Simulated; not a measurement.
Steps of a relaxation of C₂H₇AlFN with RKS PBE-D4/def2-SVP.

```sh
$ dft run in.yaml --threads 4 --pin off --events-out ev --progress --plain --max-ram 10444MiB
```

```yaml
crystal:
  periodic: [false, false, false]
  atoms:
    - {symbol: C, position_ang: [-1.186300, 0.146100, 0.659800]}
    - {symbol: C, position_ang: [0.097600, 0.348400, -0.079200]}
    - {symbol: N, position_ang: [1.165500, 0.384000, 0.873900]}
    - {symbol: F, position_ang: [0.161000, 1.539300, -0.812000]}
    - {symbol: Al, position_ang: [0.371400, -1.188100, -1.371400]}
    - {symbol: H, position_ang: [-1.403600, 1.068100, 1.327600]}
    - {symbol: H, position_ang: [-1.215200, -0.741200, 1.253500]}
    - {symbol: H, position_ang: [-2.032300, 0.176300, -0.089700]}
    - {symbol: H, position_ang: [2.094500, 0.569100, 0.410600]}
    - {symbol: H, position_ang: [1.068900, 1.213200, 1.535200]}
    - {symbol: H, position_ang: [-0.701000, -1.440100, -2.497700]}
    - {symbol: H, position_ang: [1.656400, -2.130200, -1.176500]}
basis:
  gaussian: {orbitals: def2-SVP}
hamiltonian: {xc: pbe, dispersion: d4}
relax: {f_tol: 0.03, max_steps: 200}
```

Positions (Å) and forces (eV/Å) along the path, 12 of 28 steps:

```xyz
12
step=1 energy=-12973.1028 eV
C    -1.186    0.146    0.660   -1.718    3.123   -0.906
C     0.098    0.348   -0.079    1.756   -1.218    0.654
N     1.165    0.384    0.874    1.261    0.708    0.613
F     0.161    1.539   -0.812   -0.949    0.989   -0.829
Al    0.371   -1.188   -1.371    0.361    0.095    0.357
H    -1.404    1.068    1.328    0.291   -0.983   -0.410
H    -1.215   -0.741    1.254    0.045   -1.133    0.673
H    -2.032    0.176   -0.090    0.266   -0.291    0.530
H     2.095    0.569    0.411   -0.872   -0.350    0.293
H     1.069    1.213    1.535   -0.192   -0.879   -0.614
H    -0.701   -1.440   -2.498   -0.245   -0.061   -0.252
H     1.656   -2.130   -1.177   -0.004    0.000   -0.108
12
step=4 energy=-12973.4545 eV
C    -1.240    0.245    0.665    0.325   -0.359    0.041
C     0.127    0.257   -0.022   -0.075   -0.185    0.457
N     1.169    0.367    0.941   -0.264   -0.039   -0.412
F     0.089    1.429   -0.928    0.092   -0.103   -0.076
Al    0.436   -1.202   -1.369    0.005    0.072   -0.122
H    -1.358    1.154    1.287   -0.055    0.168    0.071
H    -1.332   -0.642    1.336    0.031    0.191   -0.141
H    -2.064    0.214   -0.069   -0.066    0.046   -0.081
H     2.096    0.426    0.506    0.030   -0.009    0.069
H     1.040    1.184    1.552    0.027    0.103    0.108
H    -0.745   -1.525   -2.411    0.057   -0.013    0.082
H     1.860   -1.964   -1.453   -0.106    0.128    0.004
12
step=5 energy=-12973.5134 eV
C    -1.251    0.263    0.674    0.361   -0.308    0.014
C     0.128    0.203    0.015   -0.222   -0.169    0.480
N     1.158    0.354    0.968   -0.185   -0.062   -0.362
F     0.123    1.339   -0.979    0.103   -0.123   -0.179
Al    0.437   -1.179   -1.398    0.083    0.052   -0.030
H    -1.355    1.197    1.266   -0.043    0.096    0.026
H    -1.376   -0.603    1.365    0.013    0.183   -0.115
H    -2.061    0.230   -0.077   -0.033    0.041   -0.040
H     2.096    0.355    0.550   -0.020    0.004    0.108
H     1.038    1.189    1.556    0.050    0.079    0.063
H    -0.787   -1.592   -2.359    0.121    0.033    0.078
H     1.928   -1.811   -1.548   -0.228    0.173   -0.042
12
step=7 energy=-12973.8024 eV
C    -1.273    0.295    0.707    0.423   -0.192   -0.061
C     0.120    0.072    0.124   -0.173   -0.638    1.253
N     1.134    0.335    1.037   -0.142    0.099   -0.586
F     0.195    1.060   -1.131    0.108   -0.192   -0.677
Al    0.446   -1.103   -1.442    0.264    0.449   -0.160
H    -1.347    1.284    1.213   -0.005   -0.005   -0.006
H    -1.478   -0.504    1.461    0.047    0.227   -0.184
H    -2.051    0.244   -0.076   -0.037   -0.005   -0.017
H     2.083    0.211    0.658   -0.150    0.018    0.235
H     1.041    1.229    1.541    0.068   -0.046    0.014
H    -0.806   -1.667   -2.283    0.126    0.069    0.074
H     2.013   -1.511   -1.776   -0.530    0.216    0.116
12
step=8 energy=-12974.1513 eV
C    -1.278    0.303    0.726    0.539   -0.208   -0.116
C     0.120   -0.024    0.201   -0.171   -0.568    2.016
N     1.126    0.331    1.069   -0.226    0.046   -1.017
F     0.227    0.903   -1.246    0.052    0.076   -0.989
Al    0.446   -1.019   -1.482    0.363    0.424   -0.280
H    -1.332    1.319    1.186    0.029   -0.083   -0.022
H    -1.529   -0.457    1.510    0.059    0.256   -0.237
H    -2.038    0.241   -0.074   -0.013   -0.032   -0.005
H     2.078    0.148    0.715   -0.224    0.047    0.330
H     1.037    1.252    1.527    0.056   -0.146    0.061
H    -0.807   -1.681   -2.248    0.126    0.053    0.072
H     2.026   -1.372   -1.850   -0.589    0.133    0.188
12
step=10 energy=-12974.7718 eV
C    -1.256    0.291    0.767    0.449   -0.314    0.094
C     0.127   -0.206    0.385   -1.080    0.213    0.085
N     1.110    0.323    1.062    0.505    0.276   -0.163
F     0.235    0.860   -1.633   -0.243    1.356   -0.467
Al    0.441   -0.820   -1.572    0.198   -1.454   -0.092
H    -1.266    1.342    1.142    0.049   -0.107    0.016
H    -1.608   -0.379    1.592   -0.024    0.135   -0.167
H    -1.976    0.202   -0.067    0.062   -0.065    0.004
H     2.068    0.072    0.784   -0.005    0.117    0.198
H     0.993    1.213    1.578    0.106   -0.286    0.238
H    -0.782   -1.714   -2.160    0.139    0.128    0.088
H     1.993   -1.240   -1.845   -0.155    0.002    0.168
12
step=11 energy=-12974.8979 eV
C    -1.249    0.294    0.788    0.335   -0.182    0.051
C     0.121   -0.206    0.381   -0.865    0.613    0.104
N     1.120    0.322    1.038    0.335    0.130   -0.132
F     0.174    0.873   -1.822   -0.161    0.375   -0.185
Al    0.417   -0.813   -1.589    0.147   -0.547   -0.060
H    -1.244    1.340    1.187    0.034   -0.231   -0.015
H    -1.629   -0.389    1.589    0.002    0.122   -0.195
H    -1.951    0.240   -0.067    0.019   -0.037    0.093
H     2.076    0.066    0.746   -0.063    0.130    0.161
H     1.015    1.152    1.657    0.104   -0.408   -0.001
H    -0.773   -1.757   -2.177    0.205    0.121    0.135
H     2.000   -1.179   -1.698   -0.092   -0.085    0.045
12
step=13 energy=-12975.0008 eV
C    -1.259    0.332    0.829    0.077    0.002   -0.059
C     0.086   -0.137    0.346   -0.330    0.677    0.162
N     1.122    0.326    0.998    0.180   -0.024    0.253
F     0.090    0.839   -2.169    0.044   -0.572    0.253
Al    0.420   -0.791   -1.614   -0.048    0.329   -0.312
H    -1.234    1.337    1.332    0.015   -0.353   -0.068
H    -1.671   -0.419    1.552    0.085    0.145   -0.236
H    -1.956    0.380   -0.038    0.050   -0.007    0.216
H     2.069    0.043    0.688   -0.190    0.143    0.038
H     1.064    0.995    1.804    0.033   -0.406   -0.427
H    -0.685   -1.877   -2.119    0.204    0.128    0.134
H     2.030   -1.084   -1.575   -0.119   -0.059    0.047
12
step=17 energy=-12975.1472 eV
C    -1.263    0.428    0.846   -0.182    0.022    0.193
C     0.048    0.010    0.290    0.005    0.045    0.074
N     1.121    0.298    0.975    0.144    0.050   -0.046
F    -0.113    0.637   -2.452    0.109   -0.278    0.149
Al    0.419   -0.778   -1.606   -0.115    0.188   -0.281
H    -1.206    1.149    1.705   -0.028   -0.224   -0.207
H    -1.793   -0.501    1.185    0.068    0.251   -0.137
H    -1.890    0.859    0.030    0.148   -0.105    0.149
H     2.040    0.035    0.576   -0.083   -0.028   -0.001
H     1.125    0.822    1.867   -0.037   -0.018   -0.008
H    -0.463   -2.101   -1.903    0.030    0.055    0.062
H     2.050   -0.913   -1.479   -0.059    0.041    0.051
12
step=19 energy=-12974.8624 eV rejected
C    -1.212    0.483    0.896   -0.999   -1.570   -0.239
C     0.019   -0.099    0.292    0.636    2.586    0.824
N     1.079    0.322    0.953    0.381   -0.884   -0.113
F    -0.158    0.507   -2.591    0.000    0.024    0.142
Al    0.430   -0.789   -1.636   -0.153   -0.319   -0.188
H    -1.210    1.041    1.867    0.507   -0.077   -0.344
H    -1.832   -0.429    1.027   -0.629    0.117    0.135
H    -1.735    1.053    0.104   -0.035    0.098   -0.049
H     2.004    0.138    0.536    0.168   -0.201    0.193
H     1.023    0.716    1.912    0.119    0.211   -0.423
H    -0.389   -2.164   -1.805    0.002   -0.061   -0.040
H     2.057   -0.832   -1.520    0.003    0.076    0.102
12
step=23 energy=-12975.1848 eV
C    -1.265    0.439    0.867    0.008    0.023   -0.012
C     0.041    0.072    0.272    0.011   -0.007    0.034
N     1.130    0.311    0.948   -0.016    0.022    0.044
F    -0.158    0.474   -2.646   -0.003   -0.004   -0.012
Al    0.411   -0.760   -1.607    0.015   -0.051   -0.020
H    -1.224    0.912    1.873   -0.001    0.005    0.007
H    -1.904   -0.468    0.901   -0.009   -0.016    0.001
H    -1.782    1.114    0.151   -0.006    0.008    0.005
H     2.029    0.060    0.497   -0.011   -0.006   -0.011
H     1.153    0.738    1.889    0.006   -0.016   -0.020
H    -0.400   -2.157   -1.694    0.024    0.035    0.002
H     2.045   -0.790   -1.418   -0.019    0.005   -0.018
12
step=28 energy=-12975.1863 eV
C    -1.265    0.458    0.863   -0.002   -0.001   -0.001
C     0.040    0.083    0.269   -0.001    0.007    0.005
N     1.127    0.286    0.960    0.009   -0.004   -0.010
F    -0.216    0.420   -2.687    0.001    0.000   -0.002
Al    0.416   -0.751   -1.613   -0.001    0.002    0.003
H    -1.223    0.899    1.883   -0.002   -0.001    0.000
H    -1.923   -0.437    0.863    0.001    0.001    0.002
H    -1.762    1.167    0.166    0.001   -0.002    0.001
H     2.024    0.036    0.505    0.000    0.001    0.011
H     1.151    0.682    1.915   -0.003   -0.001   -0.003
H    -0.339   -2.179   -1.638   -0.001   -0.003   -0.001
H     2.050   -0.719   -1.450   -0.002    0.001   -0.002
```

Run time 37 s (4 threads of an Arm Neoverse V1 on a shared host); peak host memory 0.16 GiB.
